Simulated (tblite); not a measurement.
Start geometry of `C#CP(CP)CC(F)(F)F` from a force field or distance geometry (Å):
```
atom  x, y, z in Å
C1     1.1266    2.9424    0.1659
C2     0.7859    1.8544   -0.2065
P3     0.3021    0.1725   -0.7559
C4     0.9907   -0.8449    0.6132
P5     2.8429   -1.0339    0.6181
C6    -1.4981    0.2310   -0.2566
C7    -2.2542   -1.0602   -0.4673
F8    -1.7754   -2.0511    0.3259
F9    -2.2041   -1.4867   -1.7439
F10   -3.5636   -0.8926   -0.1379
H11    1.4113    3.9166    0.4824
H12    0.6841   -0.4454    1.5921
H13    0.5758   -1.8622    0.5578
H14    3.1519    0.3422    0.4746
H15    2.9685   -1.3179   -0.7652
H16   -1.5723    0.5268    0.8111
H17   -1.9791    1.0212   -0.8387
```

**Question.** What comes out of this run: GFN2-xTB geometry optimisation, gas phase (tblite 0.8.0)?

**Answer.** 
```
atom  x, y, z in Å
C1     1.1279    2.8300    0.0815
C2     0.7424    1.7235   -0.1883
P3     0.2859    0.1111   -0.7509
C4     0.9953   -0.8495    0.6795
P5     2.8569   -0.9484    0.6050
C6    -1.4929    0.2520   -0.1453
C7    -2.2421   -1.0054   -0.4930
F8    -1.8711   -2.0524    0.2622
F9    -2.0461   -1.3722   -1.7676
F10   -3.5702   -0.8798   -0.3316
H11    1.4382    3.7952    0.3600
H12    0.7033   -0.4092    1.6386
H13    0.6144   -1.8753    0.6442
H14    3.0578    0.4150    0.3756
H15    2.9170   -1.2290   -0.7619
H16   -1.5544    0.4233    0.9320
H17   -1.9694    1.0832   -0.6709
```

The energy falls by 0.189 eV over 69 L-BFGS steps, the largest force on an atom goes from 1.63 to 0.009 eV/Å, and the atoms move by 0.132 Å rms after alignment. The bond that changes most is C2–P3 (alkyne carbon to phosphine phosphorus), which shortens by 0.067 Å. Bonds longer at the end by more than 0.005 Å: 2 of 16; shorter: 11. Among the angles that change most is P3–C6–C7, from 114.7° to 109.5°. Among the dihedrals that turn most is C4–P3–C6–H16, from 50° to 39°. Rotational constants go from 1397, 548.0, 441.0 to 1502, 553.1, 452.5 MHz. The orientation of the end geometry is arbitrary; only internal coordinates are fixed.

On one thread of an Arm Neoverse V2, on a shared host, this took 0.46 s.

Its GFN2-xTB frequencies are all real (lowest 15 cm⁻¹). One conformer, not necessarily the lowest. 3 starts were optimised and ended at 0.00, 0.67 and 0.75 kcal/mol (GFN2-xTB); the lowest of these is shown.

The numbers are calculated, not measured.
